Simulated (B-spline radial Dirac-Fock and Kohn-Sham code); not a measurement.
**Levels of muonic ²⁶⁹Hs**

Nucleus: ²⁶⁹Hs, Fermi distribution (skin thickness 2.3 fm), rms radius 5.9666 fm (empirical formula).

The run's input, task.json:

```json
{"items": [{
  "Z": 108,
  "q": 0,
  "cfg": [[1, 0, 2], [2, 0, 2], [2, 1, 6], [3, 0, 2], [3, 1, 6], [3, 2, 10], [4, 0, 2], [4, 1, 6], [4, 2, 10], [4, 3, 14], [5, 0, 2], [5, 1, 6], [5, 2, 10], [5, 3, 14], [6, 0, 2], [6, 1, 6], [6, 2, 6], [7, 0, 2]],
  "A": 269,
  "rrms": 5.9666,
  "do": "muonic",
  "nuclei": [[269, 269.133649, 5.9666, "empirical formula", "fermi"]]
}]}
```

Command: `python xray2_run.py task.json out`

Level of theory: the Dirac equation of a negative muon with reduced mass in the field of a spherical finite nucleus, with the Uehling potential to all orders; nuclear polarisation, deformation, hyperfine structure, self-energy, higher-order vacuum polarisation, relativistic recoil and electron screening are left out; a radial atomic solver. For strongly deformed nuclei the low levels mix with nuclear rotations, which this model lacks.

```
level  binding (keV)  point nucleus, no QED (keV)  vacuum polarisation (keV)  ⟨r⟩ (fm)
1s1/2          15090                        40610                     90.829       7.5
2s1/2           5666                        10690                     31.365      20.1
2p1/2           7967                        10690                     54.125      12.4
2p3/2           7647                         8546                     50.381      13.1
3s1/2           2878                         4491                     13.215      40.0
3p1/2           3604                         4491                     19.211      29.9
3p3/2           3525                         3851                     18.447      30.6
3d3/2           3833                         3851                     22.027      23.2
3d5/2           3714                         3710                     20.122      24.2
```

Q: By how much does the finite nuclear size lower the 1s binding energy?

A: By 25600 keV, 63.06 % of the point-nucleus value (point value plus vacuum polarisation less the binding energy). The 1s orbit has ⟨r⟩ = 7.5 fm.

Values without a named source are computed, but for edge energies of neutral atoms, which are taken from tables.
